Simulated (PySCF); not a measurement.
C3H4BClO, SMILES C#CB(Cl)OC. Atoms are numbered in the order given.

```xyz
10

B     -0.1325    -0.1690     0.0000
C     -0.4114    -1.6718     0.0000
C     -0.6083    -2.8717     0.0000
H     -0.7851    -3.9325     0.0000
Cl     1.5569     0.3821     0.0000
O     -1.1535     0.6932     0.0000
C     -1.0758     2.0977     0.0000
H     -1.5922     2.4802    -0.8927
H     -1.5922     2.4802     0.8927
H     -0.0344     2.4513     0.0000
```

The structure is a stationary point at PBE0-D3(BJ)/def2-SVP. The structure was generated by enumeration, and PubChem lists no compound with its InChIKey, so it may never have been made. Other conformers were not sampled.

Method: HF/def2-TZVP (PySCF).

Atomic charges (e):

```csv
atom,IAO,meta-Löwdin,Mulliken
B1,0.47,0.42,0.49
C2,-0.19,-0.16,-0.16
C3,-0.16,-0.13,-0.23
H4,0.21,0.18,0.21
Cl5,-0.16,-0.16,-0.19
O6,-0.46,-0.43,-0.37
C7,-0.11,-0.03,-0.11
H8,0.14,0.11,0.12
H9,0.14,0.11,0.12
H10,0.13,0.10,0.12
```

**Question.** Give the Mayer and Wiberg (Löwdin basis) orders of the bonds. (Estimate from the structure and the level; the computed values follow.)

**Answer.** 
```tsv
bond	Mayer	Wiberg
B1–C2	1.01	1.22
C2–C3	2.94	2.89
C3–H4	0.93	0.92
B1–Cl5	1.19	2.00
B1–O6	1.32	1.91
O6–C7	0.84	1.37
C7–H8	0.99	0.94
C7–H9	0.99	0.94
C7–H10	0.98	0.93
```
